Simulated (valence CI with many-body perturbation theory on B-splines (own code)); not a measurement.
**Rn55+: fill in the table**

Computed by valence CI with perturbative core correlation (CI+MBPT): three valence electrons over a frozen Dirac-Fock core [Ar] 3d10, radial functions for each j: 11 s, 11 p, 10 d, 8 f, 5 g, 2 h, with the one-electron correlation potential Σ1, the two-electron term Σ2, the three-electron term Σ3, Breit, model QED; selected CI, second order for the rest, scaled by the run's own slope (own B-spline code, finite nucleus).

The last digits are not significant, and no measured levels were compared; by estimate large intervals hold to a few tenths of a per cent, small ones and those within an open d or f shell to about a per cent.

```
                     Level  E (Ry)
        (4s^2 4p1/2) J=1/2   0.000
        (4s 4p1/2^2) J=1/2   9.515
        (4s^2 4p3/2) J=3/2  16.128
(4s 4p1/2 4p3/2) J=3/2 [a]  24.367
    (4s 4p1/2 4p3/2) J=5/2       ?
(4s 4p1/2 4p3/2) J=3/2 [b]       ?
    (4s 4p1/2 4p3/2) J=1/2  26.409
        (4s^2 4d3/2) J=3/2  31.219
        (4s^2 4d5/2) J=5/2  34.426
     (4p1/2^2 4p3/2) J=3/2  35.703
(4s 4p1/2 4d3/2) J=3/2 [a]       ?
    (4s 4p1/2 4d3/2) J=5/2       ?
    (4s 4p1/2 4d3/2) J=1/2       ?
(4s 4p1/2 4d3/2) J=3/2 [b]  40.810
        (4s 4p3/2^2) J=5/2  41.009
        (4s 4p3/2^2) J=1/2  42.514
        (4s 4p3/2^2) J=3/2  42.812
(4s 4p1/2 4d5/2) J=5/2 [a]       ?
    (4s 4p1/2 4d5/2) J=7/2  43.389
(4s 4p1/2 4d5/2) J=5/2 [b]  43.935
```

Levels are named by their leading jj configuration (3d3/2^4 stands for four electrons in 3d with j = 3/2), which in mixed levels can hold well under half, so a name can repeat and another be missing. Letters in brackets count levels of one name in rising energy.

Question: The levels stand in rising order. What does the calculation give for the missing energies?

Answer: (4s 4p1/2 4p3/2) J=5/2 25.159; (4s 4p1/2 4p3/2) J=3/2 [b] 26.234; (4s 4p1/2 4d3/2) J=3/2 [a] 38.720; (4s 4p1/2 4d3/2) J=5/2 39.447; (4s 4p1/2 4d3/2) J=1/2 40.630; (4s 4p1/2 4d5/2) J=5/2 [a] 42.827.

Run time: the run behind this took 98 s (wall time) on one thread of Arm Neoverse V1. The host was shared with other jobs, which can slow a run.
